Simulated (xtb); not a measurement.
C₂H₄N₃ (SMILES c1n[nH]c[nH+]1), charge +1, singlet, geometry from GFN2-xTB.

Here is a job for xtb.
```
$ xtb mol.xyz --gfn 1 --chrg 1 --json

# file mol.xyz
9

C     -0.72438958    -0.87288884    -0.09129060
N      0.55762667    -1.03705194    -0.15259445
N      1.09045631     0.16973986    -0.01179850
C      0.15167649     1.09037013     0.13747465
N     -1.01674140     0.44847481     0.09012567
H     -1.44403652    -1.66418423    -0.17208821
H      2.10037297     0.28380633    -0.02835101
H      0.29970022     2.14638776     0.27058309
H     -1.93914925     0.86096327     0.17262278
```

Question: Give the HOMO-LUMO gap at the level GFN1-xTB run with xtb 6.7.1.

Answer: 4.89 eV

Question: What is the computed total energy (GFN1-xTB)?

Answer: -15.4866 Eh
